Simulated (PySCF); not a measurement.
A GIAO shielding run with PySCF (density fitting, non-relativistic, gas phase) on `C=C(C)[SiH2]C`, C$_{4}$H$_{10}$Si:

```
{"job": {"kind": "nmr", "xc": "LC-wPBE", "basis": "pcSseg-1", "pop": false}, "charge": 0, "multiplicity": 1}
C     -1.483734     1.464508     0.633421
C     -0.908879     0.361912     0.132070
C     -1.582521    -0.481600    -0.913795
Si     0.792332    -0.165452     0.741727
C      2.015847    -0.296402    -0.681652
H     -0.993377     2.079803     1.394479
H     -2.475183     1.797854     0.300599
H     -1.693912    -1.525229    -0.574128
H     -0.986297    -0.518938    -1.841187
H     -2.582229    -0.097496    -1.169858
H      0.685959    -1.504747     1.408971
H      1.266956     0.830397     1.752501
H      2.101761     0.664363    -1.211991
H      3.014815    -0.578004    -0.314683
H      1.695194    -1.061083    -1.406082
```

Hardware: 1 thread of an Arm Neoverse V1, shared host.

(1) How large is the calculation?

(2) How long does it take?

(3) And these other runs on the same molecule and hardware: GIAO shielding at B3LYP/pcSseg-1; GIAO shielding at B97-D/pcSseg-1; GIAO shielding at BLYP/pcSseg-1; GIAO shielding at BP86/pcSseg-1; GIAO shielding at HF/pcSseg-1; GIAO shielding at KT2/pcSseg-1?

Answers

(1) 48 electrons, 142 basis functions and 757 auxiliary functions.

(2) 21 s of wall time, with 11 SCF cycles and 7 response iterations. Times on a shared host scatter by some tens of per cent.

(3) B3LYP/pcSseg-1: 142 functions, 11 s; B97-D/pcSseg-1: 142 functions, 18 s; BLYP/pcSseg-1: 142 functions, 18 s; BP86/pcSseg-1: 142 functions, 18 s; HF/pcSseg-1: 142 functions, 5.2 s; KT2/pcSseg-1: 142 functions, 18 s.
